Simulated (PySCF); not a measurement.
**Unknown compound**

The spectra below were simulated for a compound C$_{5}$H$_{10}$OSi.

1H NMR (500 MHz, computed): δ 7.13 (d, 1H), 4.82 (m, 1H), 4.66 (m, 1H), 3.97 (m, 1H), 1.41 (d, 3H), 0.27 (d, 3H).

13C{1H} NMR (computed): δ 171.1 (CH), 91.9 (CH), 70.5 (CH), 22.3 (CH3), -1.7 (CH3).

- GIAO PBE0/pcSseg-1 shieldings
- geometry from GFN2-xTB
- program: PySCF 2.14
- relativity neglected, rapidly exchanging positions averaged, single conformer, no solvent

Referencing at the same level of theory: TMS for 1H, 13C.

**Question.** Choose the structure that fits.
A. C[C@@H]1OC=C[Si@H]1C
B. CC1=CC[Si@]1(C)O
C. C=C[C@H]1C[Si@@H](O)C1
D. [SiH3]OC[C@]12C[C@H]1C2

**Answer.** A. 

- Rings plus π bonds: 2 (1 ring in the answer).
- 5 carbon signals for 5 carbons: no two carbons are equivalent.
- Carbon types of the structure: 3 × CH, 2 × CH3, leaving 1 H on heteroatoms.
- δC 171.1: alkene carbon bearing oxygen; an sp2 carbon further deshielded by the attached heteroatom.
- δC 91.9: β carbon of an enol-ether or enamine type C=C; the O or N lone pair pushes π density onto this β carbon and shields it.
- δC 70.5: sp3 CH bonded to O and Si; pulled downfield by the heteroatom.
- δH 7.13: hydrogen on an alkene carbon bearing oxygen; olefinic region.
- δH 4.66: hydrogen on a β carbon of an enol-ether or enamine type C=C; lone-pair donation from O or N shields it, upfield of ordinary alkene protons.

The others: [SiH3]OC[C@]12C[C@H]1C2 would give 4 carbon signals, not 5; C=C[C@H]1C[Si@@H](O)C1 would give 4 carbon signals, not 5; CC1=CC[Si@]1(C)O would give 5 signals for carbon-bound and other non-exchanging H, not 6.

Shifts are as computed. Against solution values, carbons near 30 ppm lie about +3 ppm off and those near 130 ppm about +5 ppm. Of 1211 compounds with measured shifts, 218 miss one by over three times the rms of a fit or turn the order of signals round; such compounds aren't used in these exercises. No couplings were computed; multiplicities are counted from neighbouring protons, with m where these are inequivalent, close in shift, in a saturated or five-membered ring or joined by F or P, and br s for small geminal =CH2 splittings.

Timing: 4 timed runs behind this (PBE0/pcSseg-1 NMR shielding; inputs of 17 atoms) needed 24 to 89 s of wall time each, on one thread of AMD EPYC or Arm Neoverse V1 (where recorded). Some hosts were shared with other jobs.
